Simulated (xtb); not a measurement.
ClSi, charge +1, singlet, at a GFN2-xTB geometry (a state made from the parent by changing its charge); GFN2-xTB (xtb).

This input is right and runs as meant.

Input for xtb:
```
$ xtb mol.xyz --gfn 2 --chrg 1 --uhf 0 --json

# file mol.xyz
2

Si    -0.00000000    -0.00000000    -1.05277662
Cl     0.00000000     0.00000000     0.86699251
```

It converges to -5.82715 Eh.

Edit:
```diff
-$ xtb mol.xyz --gfn 2 --chrg 1 --uhf 0 --json
+$ xtb mol.xyz --gfn 2 --chrg 1 --uhf 0 --solvent --json
```

**Question.** What happens when this is run?

**Answer.** An option is misspelt. The program ignores the option; the run is otherwise unchanged.

Edit:
```diff
-$ xtb mol.xyz --gfn 2 --chrg 1 --uhf 0 --json
+$ xtb mol.xyz --gfn 2 --chrg 1 --uhf 1 --json
```

**Question.** What happens when this is run?

**Answer.** --uhf was given the multiplicity, not the number of unpaired electrons. The program accepts it and gives the same energy as the correct input, -5.82715 Eh, so here the slip does no harm.

Edit:
```diff
-Cl     0.00000000     0.00000000     0.86699251
+Cl    0.00000000    0.00000000
```

**Question.** What happens when this is run?

**Answer.** The z coordinate of atom 2 was lost. The program stops before any SCF cycle: `-1- Error: Could not parse coordinates from xyz file`.

Edit:
```diff
 2
-
```

**Question.** Predict the outcome of the edited job.

**Answer.** The XYZ file lacks its comment line. The program stops before any SCF cycle: `-1- Error: Atom number missmatch in xyz file`.
